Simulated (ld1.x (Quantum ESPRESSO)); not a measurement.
Building the RRKJ potential for Mo (PBE, fully relativistic).

| Item | Value |
| --- | --- |
| Element | molybdenum |
| Generator | ld1.x (Quantum ESPRESSO) 7.5 |
| Type | norm-conserving RRKJ (Kleinman–Bylander form) |
| Functional | PBE |
| Relativity | fully relativistic |
| Frozen core | [Ar] 3d10 |
| Valence charge | 14 |
| Reference configuration | 4s2 4p6 4d4 5s2 5p0 |
| Partial waves | 4p (bound): rc 1.40 bohr; 4d (bound): rc 1.85 bohr; 4f channel at 0.25 Ry: rc 1.95 bohr; 4s (bound): rc 1.70 bohr |
| Local potential | the s channel |
| Core correction | a·sin(br)/r model core inside 1.30 bohr |
| rho0 | 0.02 |

Open shells are filled in proportion to 2j + 1 (rel_dist='average').

Occupied shells without a wave of their own: 5s. They enter only through the test configuration that unscreens the potential, and ld1.x also counts them in the model core charge.

All-electron outer shells of the reference configuration (PBE, scalar-relativistic, ld1.x):

| shell | level (eV) | outermost node (bohr) | outermost maximum (bohr) |
| --- | --- | --- | --- |
| 3p | -382.21 | 0.17 | 0.38 |
| 3d | -223.96 | – | 0.32 |
| 4s | -67.10 | 0.51 | 0.99 |
| 4p | -41.09 | 0.52 | 1.06 |
| 4d | -5.65 | 0.53 | 1.35 |
| 5s | -4.88 | 1.33 | 2.86 |
| 5p | -1.43 | 1.52 | 3.81 |

What the tests gave:

```json
{
  "Ghost test": "no extra level below or beside the all-electron valence levels (p1/2, p3/2, d3/2, d5/2, f5/2, f7/2, s tested) (spherical-Bessel basis up to 400 Ry, 20 bohr box)",
  "Largest excitation error": "-3824 meV (all-electron minus pseudo) for 4s2 4p6 4d4 5s0 5p0, out of 7 test configurations"
}
```

The potential misses its own reference levels by up to 1.0 eV, so it is not fit for use. ld1.x takes every shell without a wave as core, so the model core holds the 5s electrons as well and exchange and correlation see them twice. This cancels in the reference configuration, but the file is broken for other ones, and its errors say nothing about a proper core correction.

Generation and tests took about 4.4 s on one core of a shared server CPU.
